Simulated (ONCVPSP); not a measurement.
## Logarithmic derivatives: U, ONCV

uranium (U), optimised norm-conserving Vanderbilt (ONCV), made with ONCVPSP 4.0.1 (PBE, scalar-relativistic). Core [Xe] 4f14, reference 5d10 5f3 6s2 6p6 6d1 7s2. Waves: 6s+7s: rc 2.40 bohr, ncon 3, nbas 7, qcut 4.6 1/bohr, 2 projectors; 6p: rc 2.05 bohr, ncon 5, nbas 8, qcut 4.1 1/bohr, 2 projectors, debl 2 Ha; 5d+6d: rc 1.20 bohr, ncon 5, nbas 10, qcut 14 1/bohr, 2 projectors; 5f: rc 1.80 bohr, ncon 4, nbas 8, qcut 9.5 1/bohr, 2 projectors, debl 1 Ha. Local part: polynomial inside 1.15 bohr (lpopt 5, dvloc0 0 Ha). Core correction: Teter function, fcfact 2.25, rcfact 1.8.

The phase is arctan(r·R′/R) of the radial function R(r), unwrapped; energies in Ha, scanned from -5 to 5 Ha. A pole is an energy at which the radial function vanishes at the test radius. The pseudo phase is shifted by a multiple of π to meet the all-electron one at the reference energy, and phase errors are pseudo minus all-electron; the curves can meet again beyond the range given. Levels narrower than the energy grid can be missing from the lists of poles. Where the grid stepped over a known ghost or core level, its pole and its step of π were put in at the level’s energy.

```
channel  radius (bohr)  reference energy (Ha)  poles, all-electron  poles, pseudo  unbroken range about the reference energy with phases within 0.05 rad  phase error 1 Ha above the reference energy (rad)
      s           2.43                  -0.16          -1.57, 3.13    -1.57, 2.83                                                              below 3.3                                             -0.006
      p           2.08                  -0.85                 0.29    -0.95, 0.29                                                             above -1.0                                             +0.000
      d           1.21                  -0.09                -1.86          -1.86                                                        the whole range                                             -0.000
      f           1.82                  -0.12                 0.53           0.53                                                        the whole range                                             -0.000
```

Note: ghosts flagged at negative energy: s at -205.0 eV, p at -25.9 eV; no localised positive-energy state flagged. A true bound ghost makes a file unfit for plane-wave use.

Phases in the f channel:

| E (Ha) | all-electron | pseudo |
| --- | --- | --- |
| -4.96 | 1.360 | 1.359 |
| -4.72 | 1.353 | 1.353 |
| -4.48 | 1.346 | 1.345 |
| -4.24 | 1.338 | 1.337 |
| -4.00 | 1.329 | 1.328 |
| -3.76 | 1.319 | 1.318 |
| -3.52 | 1.307 | 1.307 |
| -3.28 | 1.294 | 1.294 |
| -3.04 | 1.279 | 1.279 |
| -2.80 | 1.262 | 1.262 |
| -2.56 | 1.241 | 1.240 |
| -2.32 | 1.215 | 1.215 |
| -2.08 | 1.183 | 1.182 |
| -1.84 | 1.140 | 1.139 |
| -1.60 | 1.081 | 1.081 |
| -1.36 | 0.995 | 0.994 |
| -1.12 | 0.854 | 0.853 |
| -0.88 | 0.593 | 0.593 |
| -0.64 | 0.074 | 0.074 |
| -0.40 | -0.641 | -0.641 |
| -0.16 | -1.110 | -1.110 |
| 0.08 | -1.348 | -1.348 |
| 0.32 | -1.486 | -1.486 |
| 0.56 | -1.580 | -1.580 |
| 0.80 | -1.653 | -1.653 |
| 1.04 | -1.718 | -1.718 |
| 1.28 | -1.781 | -1.781 |
| 1.52 | -1.851 | -1.851 |
| 1.76 | -1.934 | -1.935 |
| 2.00 | -2.044 | -2.045 |
| 2.24 | -2.202 | -2.207 |
| 2.48 | -2.450 | -2.462 |
| 2.72 | -2.842 | -2.869 |
| 2.96 | -3.345 | -3.384 |
| 3.20 | -3.773 | -3.810 |
| 3.44 | -4.048 | -4.079 |
| 3.68 | -4.219 | -4.244 |
| 3.92 | -4.330 | -4.352 |
| 4.16 | -4.408 | -4.428 |
| 4.40 | -4.465 | -4.484 |
| 4.64 | -4.509 | -4.527 |
| 4.88 | -4.544 | -4.563 |

The phases are scanned on a grid, which can step over a narrow ghost, so a range of agreement may be shorter than given.

Run time: the ONCVPSP run behind this took 7.3 s of wall time on one thread (processor not recorded).
